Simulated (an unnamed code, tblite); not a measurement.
Removing and adding an electron: Cr(CO)6 (CrC6O6). Charge 0, multiplicity 1. Geometry: PBE-D4/def2-SVP. The unnamed code, gas phase; energy differences of separate SCF runs; the oxidised species was run as a doublet alone; the reduced species was run as a doublet alone.

```xyz
13

Cr   -0.0009   -0.0010    0.0014
C    -1.8026   -0.4867    0.3245
O    -2.9042   -0.7839    0.5190
C     1.7996    0.4863   -0.3238
O     2.8996    0.7867   -0.5228
C    -0.1928    1.4886    1.1546
O    -0.3077    2.4010    1.8575
C     0.1937   -1.4889   -1.1536
O     0.3133   -2.3974   -1.8608
C    -0.5515    1.0635   -1.4644
O    -0.8864    1.7143   -2.3611
C     0.5510   -1.0660    1.4670
O     0.8890   -1.7166    2.3625
```

The xTB rows come from tblite. HOMO above LUMO, or a gap near zero within one spin, warns that the state may not be the lowest or that an electron is smeared out.

```csv
level,−HOMO (eV),vertical IE (eV),−LUMO (eV),vertical EA (eV),HOMO–LUMO gap (eV),IE − EA (eV),remarks
GFN1-xTB,12.18,14.91,9.50,6.94,2.68,7.97,–
GFN2-xTB,10.37,13.03,7.95,5.48,2.42,7.54,–
PBE-D4/def2-TZVP,6.58,9.08,2.57,0.24,4.01,8.84,"HOMO above zero (-1 doublet), gap within one spin near zero (-1 doublet), restricted SCF unstable in HF (singlet)"
```

(1) Estimate the rows for r2SCAN-D4/def2-TZVP, PBE0-D4/def2-TZVP.

Answers

(1) 
| level | −HOMO (eV) | vertical IE (eV) | −LUMO (eV) | vertical EA (eV) | HOMO–LUMO gap (eV) | IE − EA (eV) | remarks |
| --- | --- | --- | --- | --- | --- | --- | --- |
| r2SCAN-D4/def2-TZVP | 6.76 | 9.06 | 2.44 | 0.20 | 4.32 | 8.86 | HOMO above zero (-1 doublet), restricted SCF unstable in HF (singlet) |
| PBE0-D4/def2-TZVP | 7.60 | 8.88 | 1.62 | 0.04 | 5.98 | 8.84 | HOMO above zero (-1 doublet), restricted SCF unstable in HF (singlet) |

Relaxing the oxidised species (PBE-D4/def2-SVP) changes its energy by -0.34 eV at PBE-D4/def2-TZVP, so the adiabatic ionisation energy to this nearest minimum is 8.74 eV. At PBE0-D4/def2-TZVP it is 8.34 eV.     A HOMO above zero means that the electron is unbound at that level or that self-interaction error raises the level; the energy of removing that electron tells which. Raw xTB energy differences between charge states are shifted by several eV; the methods need an empirical correction for them. Sets without diffuse functions give affinities that are too small.

Wall time of the runs with 13 atoms in the input: PBE-D4/def2-TZVP single point in the unnamed code (4 runs), 11 to 42 s each on 4 threads; r2SCAN-D4/def2-TZVP single point in the unnamed code (3 runs), 14 to 81 s each on 4 threads; PBE0-D4/def2-TZVP single point in the unnamed code (3 runs), 18 s to 5 min each on 4 threads. They ran on Intel Xeon Platinum 8259CL. Each time covers all that its run computed. The hosts were shared, so the times are rough. The unnamed code was a development build.
